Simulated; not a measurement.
`[SiH3][AlH][SH]` + `CB[Se]CF` → `CB[Se][AlH][SH]` + `FC[SiH3]`  (redistribution)

Program: an electronic-structure code. Geometries: PBE0-D4/def2-TZVP. ΔE: electronic, gas phase. CCSD(T)/CBS adds triple-zeta CCSD(T) − MP2 to the extrapolated MP2 energy (def2 sets, frozen cores). DFT in def2-TZVPP. For Se outer-core shells are correlated without core-valence functions, which leaves a few kJ/mol of doubt a bond. Scalar relativity is left out up to krypton. Each species was taken in one conformer, which may not be the lowest. Close contacts that the SMILES don't draw, and that count in the energies: H···Al 1.94 Å in `CB[Se][AlH][SH]`.

```json
{"level": "PBE-D4", "ΔE (kcal/mol)": "-28.1"}
{"level": "PBE0-D4", "ΔE (kcal/mol)": "-29.9"}
{"level": "ωB97X-V", "ΔE (kcal/mol)": "-29.7"}
{"level": "ωB97M-V", "ΔE (kcal/mol)": "-32.2"}
{"level": "CCSD(T)/def2-TZVPP", "ΔE (kcal/mol)": "-30.2"}
{"level": "HF/def2-QZVPP", "ΔE (kcal/mol)": "-28.4"}
{"level": "MP2/def2-QZVPP", "ΔE (kcal/mol)": "-34.6"}
{"level": "SCS-MP2/def2-QZVPP", "ΔE (kcal/mol)": "-32.7"}
```

(1) What does CCSD(T)/CBS give? (Estimate.)

Largest T1 diagnostic among the species: 0.013.

Results:

(1) The program gave: -32.0 kcal/mol. The listed levels differ from it by 3.9, 2.1, 2.3, -0.2, 1.8, 3.6, -2.6, -0.7 kcal/mol.

The D4 term adds −1.4 kcal/mol with B3LYP and −0.8 kcal/mol with PBE0; it sums over pairs of atoms, weighted by their polarisabilities, and B3LYP, whose exchange is more repulsive, gets the larger term. In def2-TZVPP, CCSD(T) changes the Hartree–Fock value by −2.0 kcal/mol (the triples alone add −0.4 kcal/mol) and MP2 changes it by −5.2 kcal/mol.

B3LYP here is the variant with VWN-RPA as its local correlation; programs differ in this.

CCSD(T)/CBS has its own doubt, a few kJ/mol and more with outer-core shells, so smaller differences from it don't rank the levels.

Wall times of runs on species here (8 to 11 atoms): PBE-D4/def2-TZVPP single point (4 runs), 2 to 4.4 s each; wB97X-V/def2-TZVPP single point (4 runs), 5.5 to 15 s each; MP2/def2-QZVPP single point (4 runs), 10 to 44 s each; CCSD(T)/def2-TZVPP single point (4 runs), 23 s to 7.1 min each. They ran on 2 to 4 threads of Arm Neoverse V1 or Arm Neoverse V2. The hosts were shared with other jobs. The program was a development build.
